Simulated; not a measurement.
Results of a calculation; reference values are marked as such.
The francium ion Fr39+, 48 electrons, occupied as [Kr] 4d10 4f2. Level of theory: non-relativistic Kohn-Sham, TPSS, spin-polarised, spherical densities, point nucleus; open shells are filled with parallel spins first (spin-orbit coupling, left out, can overturn this in heavy ions); meta-GGA in the generalised Kohn-Sham scheme; relativity is left out, which matters for an element this heavy (a radial shooting solver on a logarithmic mesh with Libxc functionals).

Unscreened Slater integrals over Kohn-Sham orbitals (cm^-1). They are taken over the spin-up orbitals. Empty in this configuration: 5s.

| integral | value |
|---|---|
| F0(4f,4f) | 607410 |
| F2(4f,4f) | 325760 |
| F4(4f,4f) | 213650 |
| F6(4f,4f) | 156680 |
| F0(4f,4d) | 574080 |
| F2(4f,4d) | 286280 |
| F4(4f,4d) | 185730 |
| G1(4f,4d) | 288500 |
| G3(4f,4d) | 200710 |
| G5(4f,4d) | 148000 |
| F0(4f,4p) | 564080 |
| F2(4f,4p) | 281400 |
| G2(4f,4p) | 212010 |
| G4(4f,4p) | 158030 |
| F0(4f,4s) | 561500 |
| G3(4f,4s) | 176680 |
| F0(4f,5s) | 371790 |
| G3(4f,5s) | 32995 |
| F0(4d,4d) | 555290 |
| F2(4d,4d) | 284460 |
| F4(4d,4d) | 193740 |
| F0(4d,4p) | 546250 |
| F2(4d,4p) | 280810 |
| G1(4d,4p) | 342370 |
| G3(4d,4p) | 221160 |
| F0(4d,4s) | 543640 |
| G2(4d,4s) | 261700 |
| F0(4d,5s) | 366320 |
| G2(4d,5s) | 37052 |
| F0(4p,4p) | 539400 |
| F2(4p,4p) | 282770 |
| F0(4p,4s) | 536960 |
| G1(4p,4s) | 362700 |
| F0(4p,5s) | 364150 |
| G1(4p,5s) | 36301 |
| F0(4s,4s) | 534880 |
| F0(4s,5s) | 363420 |
| G0(4s,5s) | 26664 |
| F0(5s,5s) | 304390 |

Derived for the open shells (J is the average intra-shell exchange parameter used in DFT+U). 4f: F4/F2 = 0.656, F6/F2 = 0.481, J = (286 F2 + 195 F4 + 250 F6)/6435 = 27040 cm^-1.

Run time: the run behind this took 0.15 s of wall time on one thread (processor not recorded).
